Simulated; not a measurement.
Total energies of Nb(NHMe)4 (C4H16N4Nb) from the program at PBE-D4/def2-TZVP, gas phase (1 Eh = 27.2114 eV = 2625.5 kJ/mol). The reference geometry is relaxed at r2SCAN-D4/def2-SVP.

| atom | x (Å) | y (Å) | z (Å) |
| --- | --- | --- | --- |
| Nb1 | 0.000 | 0.000 | 0.000 |
| N2 | 1.155 | 1.628 | -0.048 |
| C3 | 2.549 | 1.735 | -0.441 |
| H4 | 0.859 | 2.468 | 0.457 |
| H5 | 3.241 | 1.840 | 0.419 |
| H6 | 2.853 | 0.828 | -0.991 |
| H7 | 2.730 | 2.595 | -1.115 |
| N8 | 0.279 | -1.125 | 1.627 |
| C9 | -0.258 | -0.931 | 2.962 |
| H10 | 1.050 | -1.799 | 1.644 |
| H11 | 0.486 | -0.533 | 3.681 |
| H12 | -1.092 | -0.209 | 2.928 |
| H13 | -0.662 | -1.868 | 3.392 |
| N14 | 0.441 | -1.187 | -1.545 |
| C15 | 0.800 | -0.809 | -2.900 |
| H16 | 0.190 | -2.179 | -1.502 |
| H17 | -0.023 | -0.952 | -3.628 |
| H18 | 1.076 | 0.259 | -2.930 |
| H19 | 1.674 | -1.376 | -3.276 |
| N20 | -1.876 | 0.683 | -0.035 |
| C21 | -3.092 | 0.005 | 0.379 |
| H22 | -2.099 | 1.508 | -0.599 |
| H23 | -3.703 | -0.357 | -0.472 |
| H24 | -2.838 | -0.876 | 0.993 |
| H25 | -3.743 | 0.652 | 1.000 |

```
                state                       geometry  energy (Eh)
     charge 0 doublet                      reference   -437.82691
     charge 1 singlet                      reference   -437.62100
     charge 1 singlet  relaxed at r2SCAN-D4/def2-SVP   -437.65053
    charge -1 singlet                      reference   -437.80795
    charge -1 singlet  relaxed at r2SCAN-D4/def2-SVP   -437.82103
free Nb atom (sextet)                              –    -56.83927
free N atom (quartet)                              –    -54.53214
free C atom (triplet)                              –    -37.79597
free H atom (doublet)                              –     -0.49962
```

In the def2 sets Nb takes a core potential; there is no spin–orbit coupling.

Work out the vertical ionisation energy to the singlet.

E(charge 1 singlet) − E(charge 0 doublet) = -437.62100 − (-437.82691) = 0.20591 Eh = 5.60 eV. For comparison, −ε of the highest occupied level of the spin that leaves is 2.84 eV at this level, 2.76 eV less.

Work out the vertical electron affinity, to the singlet.

E(charge 0 doublet) − E(charge -1 singlet) = -437.82691 − (-437.80795) = -0.01896 Eh = -0.52 eV; negative, so the extra electron isn't bound. The basis lacks diffuse functions, which makes affinities too small.

Give the fundamental gap IE − EA, the Mulliken electronegativity (IE + EA)/2 and the hardness (IE − EA)/2.

From the values in Eh: IE − EA = 0.20591 − (-0.01896) = 0.22487 Eh = 6.12 eV; (IE + EA)/2 = 2.54 eV; (IE − EA)/2 = 3.06 eV.

How much does the charge 1 singlet relax, and what is the adiabatic ionisation energy?

Relaxation: -437.62100 − (-437.65053) = 0.02953 Eh = 0.80 eV. Adiabatic ionisation energy: 0.17638 Eh = 4.80 eV, without zero-point energy. 

How much does the charge -1 singlet relax, and what is the adiabatic electron affinity?

Relaxation: -437.80795 − (-437.82103) = 0.01308 Eh = 0.36 eV. Adiabatic electron affinity: -0.00588 Eh = -0.16 eV, without zero-point energy. 

What is the binding energy per atom against free atoms?

Atoms: 1 × (-56.83927) + 4 × (-54.53214) + 4 × (-37.79597) + 16 × (-0.49962) = -434.14563 Eh. Binding: -434.14563 − (-437.82691) = 3.68128 Eh = 100.17 eV, or 4.01 eV for each of 25 atoms (no zero-point energy, no counterpoise term).

At PBE-D4/def2-TZVP the highest occupied level of the charge -1 singlet lies above zero (up to 2.35 eV). By energy differences it is unbound by 0.52 eV (vertical, against the charge 0 doublet, at PBE-D4/def2-TZVP) and held by the finite basis. At PBE-D4/def2-TZVP the highest occupied level of the relaxed charge -1 singlet lies above zero (up to 1.71 eV). By energy differences it is unbound by 0.16 eV (each at its own geometry, against the charge 0 doublet, at PBE-D4/def2-TZVP) and held by the finite basis.

Time and hardware: 5 timed runs behind this (PBE-D4/def2-TZVP single point; inputs of 25 atoms) took 6.5 to 13 s of wall time each (median 8.5 s), on 4 threads of Arm Neoverse V2. Launch command: `dft run in.yaml --threads 4 --pin off --events-out ev --progress --plain --max-ram 6963MiB`. The hosts were shared, so the times are rough. The program was a development build.
